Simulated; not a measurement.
Species: C₄H₁₃BN₂ (charge 0, singlet). 
Structure (B3LYP-D3(BJ)/def2-TZVP minimum search):
```
B
N 1 1.4187
N 1 1.4187 2 127.33
C 3 1.4493 1 126.88 2 -16.47
H 4 1.0863 3 111.04 1 -14.28
H 4 1.0957 5 107.51 3 120.00
H 4 1.0980 5 108.57 6 115.58
C 2 1.4493 1 126.88 3 -16.47
H 8 1.0863 2 111.04 1 -14.28
H 8 1.0957 9 107.51 2 120.00
H 8 1.0980 9 108.57 10 115.58
C 3 1.4504 1 120.42 2 165.85
H 12 1.0878 3 110.02 1 2.33
H 12 1.0971 13 108.63 3 -121.82
H 12 1.0973 13 108.11 14 -116.22
C 2 1.4504 1 120.42 3 165.85
H 16 1.0878 2 110.02 1 2.33
H 16 1.0971 17 108.63 2 -121.82
H 16 1.0973 17 108.11 18 -116.22
H 1 1.1977 2 116.33 8 163.53
```
Charge 0, spin multiplicity 1.

Wanted: vertical ionisation energy (to the doublet state of charge +1; each state is the SCF solution reached for its spin; the UHF <S^2> is 0.94 for the doublet (pure: 0.75)), in eV. Valence correlation only, unless marked. UHF or UKS for open shells. No spin-orbit coupling. No relativistic terms. 

| level | program | vertical ionisation energy (eV) |
|---|---|---|
| HF/aug-cc-pVDZ | unnamed code | 6.84 |
| SVWN5/def2-TZVPD | unnamed code | 7.50 |
| PBE/def2-TZVPD | unnamed code | 7.34 |
| r2SCAN/def2-TZVPD | unnamed code | 7.36 |
| B3LYP/def2-TZVPD | unnamed code | 7.58 |
| PBE0/def2-TZVPD | unnamed code | 7.56 |
| BHLYP/def2-TZVPD | unnamed code | 7.64 |
| CAM-B3LYP/def2-TZVPD | unnamed code | 7.75 |
| wB97M-V/def2-TZVPD | unnamed code | 7.84 |
| wB97X-V/def2-TZVPD | unnamed code | 7.83 |
| B2PLYP/def2-TZVPD | unnamed code | 7.67 |
| RI-MP2/aug-cc-pVTZ | unnamed code | 8.25 |
| CCSD/aug-cc-pVDZ | unnamed code | 7.69 |
| CCSD(T)/aug-cc-pVDZ | unnamed code | 7.69 |
